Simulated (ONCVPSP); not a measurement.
# Sn (Z = 50) ONCV: all-electron and pseudo phase curves

```
Element                 : Sn (Z = 50)
Generator               : ONCVPSP 4.0.1
Type                    : optimised norm-conserving Vanderbilt (ONCV)
Functional              : BLYP
Relativity              : scalar-relativistic
Frozen core             : [Kr] 4d10
Valence charge          : 4
Reference configuration : 5s2 5p2
Partial waves           : 5s: rc 2.10 bohr, ncon 4, nbas 8, qcut 3.2 1/bohr, local; 5p: rc 2.10 bohr, ncon 4, nbas 9, qcut 4.7 1/bohr, 3 projectors, debl 2.3 Ha
Local potential         : the s channel
Core correction         : Teter function, fcfact 2.75, rcfact 1.6
```

The phase is arctan(r·R′/R) of the radial function R(r), unwrapped; energies in Ha, scanned from -2 to 5 Ha. A pole is an energy at which the radial function vanishes at the test radius. The pseudo phase is shifted by a multiple of π to meet the all-electron one at the reference energy, and phase errors are pseudo minus all-electron; the curves can meet again beyond the range given. Levels narrower than the energy grid can be missing from the lists of poles.

Question: For each channel, where are the poles, and over which energies does the pseudopotential scatter like the atom?

Answer:

```tsv
channel	radius (bohr)	reference energy (Ha)	poles, all-electron	poles, pseudo	unbroken range about the reference energy with phases within 0.05 rad	phase error 1 Ha above the reference energy (rad)
s	2.13	-0.38	1.31	1.16	below 1.7	-0.011
p	2.13	-0.13	2.18	-1.00, 2.18	above -0.9	+0.000
```

Note: ghosts flagged at negative energy: p at -27.3 eV; no localised positive-energy state flagged. A true bound ghost makes a file unfit for plane-wave use.

Phases in the p channel:

| E (Ha) | all-electron | pseudo |
| --- | --- | --- |
| -1.98 | 1.227 | 4.350 |
| -1.80 | 1.197 | 4.320 |
| -1.62 | 1.161 | 4.282 |
| -1.44 | 1.116 | 4.234 |
| -1.26 | 1.059 | 4.166 |
| -1.08 | 0.982 | 4.026 |
| -0.90 | 0.876 | 0.927 |
| -0.72 | 0.723 | 0.737 |
| -0.54 | 0.494 | 0.499 |
| -0.36 | 0.164 | 0.166 |
| -0.18 | -0.239 | -0.239 |
| 0.00 | -0.610 | -0.610 |
| 0.18 | -0.880 | -0.880 |
| 0.36 | -1.063 | -1.062 |
| 0.54 | -1.188 | -1.187 |
| 0.72 | -1.276 | -1.276 |
| 0.90 | -1.342 | -1.342 |
| 1.08 | -1.394 | -1.393 |
| 1.26 | -1.435 | -1.435 |
| 1.44 | -1.469 | -1.469 |
| 1.62 | -1.498 | -1.498 |
| 1.80 | -1.524 | -1.524 |
| 1.98 | -1.547 | -1.547 |
| 2.16 | -1.569 | -1.569 |
| 2.34 | -1.589 | -1.589 |
| 2.52 | -1.609 | -1.609 |
| 2.70 | -1.628 | -1.628 |
| 2.88 | -1.648 | -1.648 |
| 3.06 | -1.669 | -1.669 |
| 3.24 | -1.692 | -1.692 |
| 3.42 | -1.718 | -1.718 |
| 3.60 | -1.747 | -1.747 |
| 3.78 | -1.782 | -1.782 |
| 3.96 | -1.825 | -1.825 |
| 4.14 | -1.882 | -1.882 |
| 4.32 | -1.961 | -1.961 |
| 4.50 | -2.078 | -2.078 |
| 4.68 | -2.266 | -2.266 |
| 4.86 | -2.591 | -2.589 |

Timing: the ONCVPSP run behind this took 4.3 s of wall time on one thread (processor not recorded).
